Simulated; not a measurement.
Stepwise reaction of `CC(C)[NH][Hf]([Cl])([Cl])[NH]C(C)C` with hydrogen chloride, as a gas-phase model of exchange steps in deposition or etching. ΔE in kJ/mol.

Program: an electronic-structure code. Geometries: PBE0-D4/def2-TZVP. ΔE: electronic, gas phase. CCSD(T)/CBS is the MP2 limit (def2-TZVPP, def2-QZVPP) plus CCSD(T) − MP2 in def2-TZVPP, frozen cores. This one scheme is used for every species. DFT in def2-TZVPP. B3LYP here is the variant with VWN-RPA as its local correlation; programs differ in this. def2 core potentials past Kr. For Hf outer-core shells are correlated without core-valence functions, which leaves a few kJ/mol of doubt a bond. Each species was taken in one conformer, which may not be the lowest.

```
step                                                                       reaction  PBE-D4  B3LYP-D4  ωB97M-V  CCSD(T)/CBS
   2  `CC(C)[NH][Hf]([Cl])([Cl])[Cl]` + HCl → `[Cl][Hf]([Cl])([Cl])[Cl]` + `CC(C)N`   -73.4     -73.4    -74.5        -71.1
```

(1) Give the row of step 1, `CC(C)[NH][Hf]([Cl])([Cl])[NH]C(C)C` + HCl → `CC(C)[NH][Hf]([Cl])([Cl])[Cl]` + `CC(C)N`. (Estimate.)

(2) By hand: ΔE of the 2 steps together at CCSD(T)/CBS.

Answers

(1) The program gave:
| step | reaction | PBE-D4 | B3LYP-D4 | ωB97M-V | CCSD(T)/CBS |
| --- | --- | --- | --- | --- | --- |
| 1 | `CC(C)[NH][Hf]([Cl])([Cl])[NH]C(C)C` + HCl → `CC(C)[NH][Hf]([Cl])([Cl])[Cl]` + `CC(C)N` | -90.6 | -92.0 | -93.4 | -90.8 |

(2) (-90.8) + (-71.1) = -161.9 kJ/mol, or -80.9 kJ/mol a step.

In ΔE each step is higher than the one before. All are downhill at CCSD(T)/CBS. PBE-D4 differs from CCSD(T)/CBS by -2.3 to 0.2 kJ/mol a step. Isolated molecules leave out the surface, adducts and barriers. Largest T1 diagnostic: 0.014.

Wall times of runs on species here (2 to 16 atoms): CCSD(T)/def2-QZVPP single point, 0.95 s on 2 threads; PBE0-D4/def2-TZVP vibrational analysis (4 runs), 1.5 s to 3.8 min each on 2 to 5 threads, plus one NVIDIA H100 GPU for one of the runs. They ran on various AMD EPYC and Arm Neoverse processors (where recorded). Some hosts and some GPUs were shared, and the program was a development build.
